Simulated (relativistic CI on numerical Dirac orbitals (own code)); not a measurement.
## Calculated levels, Fr⁵⁰⁺

Method of calculation: Dirac-Coulomb-Breit CI, orbitals from a KLI potential per configuration, model QED, unscaled Slater integrals (own radial code, finite nucleus).

Configuration list (outside the closed core [Ar] 3d10): 4s2 4p6 4d, 4s2 4p6 4f, 4s2 4p5 4d2, 4s2 4p5 4d 4f, 4s 4p6 4d2, 4s 4p6 4d 4f, 4s2 4p6 5s, 4s2 4p6 5p, 4p6 4d3, 4p5 4d4, 4p5 4d3 4f, 4s 4p6 4f2, 4s 4p5 4f3, 4p6 4f3. Double excitations out of closed p, d and f shells are left out; levels of such configurations are missing from the list, as are those of other unlisted configurations, and high levels can miss mixing partners.

The lowest level is 4s2 4p6 4d 2D_3/2, with 100 % of that term; Hund's rules for 4s2 4p6 4d give 2D with J = 3/2, in agreement.

```
No.  Configuration  Term     J   E (eV)    %  Landé g  Lifetime (s)
  1     4s2 4p6 4d    2D   3/2    0.000  100    0.792              
  2     4s2 4p6 4d    2D   5/2   45.460  100    1.194      1.90e-06
  3    4p5 4d2(3F)   4D°   3/2  200.780   39    0.965      2.45e-10
  4    4p5 4d2(3F)   4D°   1/2  202.271   82    0.142      5.86e-11
  5    4p5 4d2(3F)   4F°   5/2  205.411   34    1.010      9.26e-11
  6    4p5 4d2(3F)   2G°   7/2  207.132   34    1.019      4.07e-08
  7    4p5 4d2(1S)   2P°   3/2  217.807   31    1.329      5.23e-10
  8    4p5 4d2(3F)   4D°   5/2  242.443   48    1.285      2.51e-09
  9    4p5 4d2(3F)   4G°   9/2  246.265   70    1.171      1.70e-06
 10    4p5 4d2(3F)   4F°   7/2  247.234   40    1.257      8.00e-11
 11    4p5 4d2(3F)   4D°   3/2  249.969   45    1.092      4.30e-11
 12    4p5 4d2(3P)   4P°   5/2  250.548   38    1.205      9.99e-11
 13    4p5 4d2(1G)   2H°  11/2  252.008   69    1.140      9.78e-04
 14    4p5 4d2(3F)   2G°   7/2  252.954   45    1.067      5.16e-09
 15    4p5 4d2(3P)   2S°   1/2  255.778   33    1.637      1.42e-06
 16    4p5 4d2(1G)   2F°   7/2  258.988   34    1.143      4.73e-10
 17    4p5 4d2(3P)   4D°   5/2  259.565   44    1.228      7.86e-11
 18    4p5 4d2(3P)   4S°   3/2  261.294   35    1.438      3.00e-10
 19    4p5 4d2(1G)   2G°   9/2  262.384   62    1.103      2.38e-05
 20    4p5 4d2(1G)   2F°   5/2  267.985   54    0.875      2.60e-12
 21    4p5 4d2(3F)   2D°   3/2  277.466   41    0.861      7.11e-13
 22    4p5 4d2(3P)   2P°   1/2  286.127   73    0.653      5.28e-13
 23    4p5 4d2(3F)   4G°  11/2  291.589   69    1.211      1.13e-06
 24     4s2 4p6 4f   2F°   7/2  292.264   35    1.199      1.06e-10
 25    4p5 4d2(1D)   2D°   5/2  295.245   53    1.209      3.84e-10
 26    4p5 4d2(3F)   4F°   9/2  297.939   47    1.193      9.02e-07
 27    4p5 4d2(1D)   2P°   1/2  303.177   58    1.124      1.99e-11
 28    4p5 4d2(1D)   2F°   7/2  306.327   39    1.203      1.62e-10
 29     4s2 4p6 4f   2F°   5/2  310.331   62    0.870      3.60e-13
 30    4p5 4d2(1S)   2P°   3/2  315.720   58    1.275      1.99e-09
 31     4s2 4p6 4f   2F°   7/2  325.116   39    1.124      6.94e-13
 32    4p5 4d2(3P)   2P°   3/2  328.034   51    1.305      6.29e-13
 33    4p5 4d2(3F)   2D°   5/2  330.369   50    1.155      4.73e-13
 34    4p5 4d2(3F)   4G°   5/2  427.332   47    0.754      5.44e-13
 35    4p5 4d2(1S)   2P°   1/2  450.760   55    0.645      2.27e-13
 36    4p5 4d2(3F)   2D°   3/2  457.932   60    0.776      1.10e-13
 37    4p5 4d2(3F)   4G°   7/2  467.097   48    1.013      1.35e-10
 38    4s2 4p5 4d2   2D°   5/2  468.263   27    1.057      6.75e-12
 39    4p5 4d2(3P)   4D°   3/2  470.785   41    1.166      5.08e-12
 40    4p5 4d2(3P)   4P°   1/2  471.606   46    1.752      4.32e-09
 41    4p5 4d2(1G)   2H°   9/2  474.572   52    1.019      9.67e-09
 42  4s2 4p5 4d 4f    4G   5/2  480.769   86    0.614      2.13e-11
 43  4s2 4p5 4d 4f    4G   7/2  489.736   48    0.905      1.11e-11
 44  4s2 4p5 4d 4f    4F   3/2  490.507   48    0.705      2.61e-12
 45  4s2 4p5 4d 4f    2I  11/2  490.632   45    0.971      2.99e-11
 46  4s2 4p5 4d 4f    4D   1/2  493.514   67    0.283      1.64e-12
 47  4s2 4p5 4d 4f    4F   5/2  493.791   30    1.024      2.58e-12
 48    4p5 4d2(3F)   2D°   5/2  495.157   43    1.145      1.55e-13
 49  4s2 4p5 4d 4f    4H   9/2  495.200   32    0.926      3.45e-11
 50    4p5 4d2(1G)   2F°   7/2  496.687   56    1.136      1.75e-13
 51  4s2 4p5 4d 4f    4F   3/2  497.781   52    0.739      1.13e-12
 52  4s2 4p5 4d 4f    2F   7/2  498.151   29    1.026      1.82e-12
 53    4p5 4d2(3P)   2P°   3/2  499.027   48    1.317      1.70e-13
 54  4s2 4p5 4d 4f    4F   5/2  499.578   42    0.976      9.61e-13
 55  4s2 4p5 4d 4f    4P   1/2  504.054   53    2.040      2.44e-12
 56  4s2 4p5 4d 4f    4D   7/2  504.130   23    1.152      1.86e-12
 57  4s2 4p5 4d 4f    4G   9/2  505.801   32    1.068      9.65e-13
 58  4s2 4p5 4d 4f    2H  11/2  507.635   38    1.140      2.15e-12
 59  4s2 4p5 4d 4f    2G   7/2  508.237   37    0.934      7.42e-13
 60  4s2 4p5 4d 4f    4F   9/2  509.326   26    1.113      1.21e-12
 61  4s2 4p5 4d 4f    4I  13/2  509.556   59    1.104      4.90e-12
 62  4s2 4p5 4d 4f    2F   5/2  511.474   32    1.115      1.82e-12
 63  4s2 4p5 4d 4f    4D   7/2  511.543   35    1.210      1.73e-12
 64  4s2 4p5 4d 4f    2H   9/2  512.960   37    1.034      3.33e-12
 65  4s2 4p5 4d 4f    4D   3/2  513.264   28    1.254      1.11e-12
 66    4p5 4d2(3F)   4D°   7/2  513.950   33    1.201      5.53e-12
 67  4s2 4p5 4d 4f    2F   5/2  514.409   26    1.078      9.33e-13
 68  4s2 4p5 4d 4f    4G   9/2  516.746   35    1.137      2.04e-12
 69  4s2 4p5 4d 4f    2P   3/2  518.479   25    1.285      1.84e-12
 70    4p5 4d2(3F)   2G°   9/2  518.508   42    1.117      9.23e-09
```

Energies count from the lowest computed level; ° marks odd parity; lifetimes are radiative, by E1, M1, E2, M2, E3 decay to levels of this space only. Percentages are summed over parent terms; the parents shown are those of the largest component, closed shells are left out there.

The mean weight of the leading LS term, summed over parents, in these 70 levels is 47 %, and that of the leading jj configuration (from the same eigenvectors) 91 %, so jj coupling describes them better and the LS labels are nominal.

At this charge energies of transitions that change n are usually good to better than 1 %, and those within a shell (Δn = 0) to a few per cent.

LS names give the leading component of a level, which can be under half, so a name can repeat, a term be missing and a line seem to break the LS rules.

Cost: the run behind this took 1.1 s of wall time on one thread of Intel Xeon 6975P-C (Granite Rapids). The host was shared with other jobs.
